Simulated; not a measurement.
Q: All-electron atom: the berkelium ion Bk4+ in [Rn] 5f7. All-electron calculation, Dirac Kohn-Sham, XLYP, spin-unpolarised, spherical densities, point nucleus; open shells fill j = l - 1/2 first. Program: a radial shooting solver on a logarithmic mesh with Libxc functionals. Some entries of the table are withheld. Estimate them.

orbital,occ.,eigenvalue (eV),r(max) (bohr)
1s1/2,2,-132072.8,0.007332
2s1/2,2,-25208.97,0.04463
2p1/2,2,(1),0.03136
2p3/2,4,(2),0.04098
3s1/2,2,-6502.946,0.1264
3p1/2,2,-6109.620,0.1167
3p3/2,4,-4940.433,0.1356
3d3/2,4,-4335.231,0.1038
3d5/2,6,-4105.874,0.1088
4s1/2,2,-1740.177,0.2806
4p1/2,2,-1560.666,0.2761
4p3/2,4,-1247.700,0.3123
4d3/2,4,-967.5084,0.2992
4d5/2,6,-911.1609,0.3094
4f5/2,6,-542.1305,0.2598
4f7/2,8,-526.7985,0.2642
5s1/2,2,-429.7443,0.5748
5p1/2,2,-357.3623,0.5884
5p3/2,4,-278.3951,0.6613
5d3/2,4,(3),0.7043
5d5/2,6,(4),0.7273
6s1/2,2,-96.6215,1.200
6p1/2,2,(5),1.296
6p3/2,4,(6),1.485
5f5/2,6,-47.5935,0.8758
5f7/2,1,-45.9189,0.8925
6d3/2,0,-35.2681,1.879
6d5/2,0,-34.0030,1.954
7s1/2,0,-33.3319,2.691
7p1/2,0,-27.4395,3.034
7p3/2,0,-24.4834,3.366

A: 
(1) 2p1/2 eigenvalue (eV): -24338.93
(2) 2p3/2 eigenvalue (eV): -19334.85
(3) 5d3/2 eigenvalue (eV): -173.1988
(4) 5d5/2 eigenvalue (eV): -161.3919
(5) 6p1/2 eigenvalue (eV): -74.5109
(6) 6p3/2 eigenvalue (eV): -60.6192

Run time: the run behind this took 0.26 s (wall time) on one thread (processor not recorded).
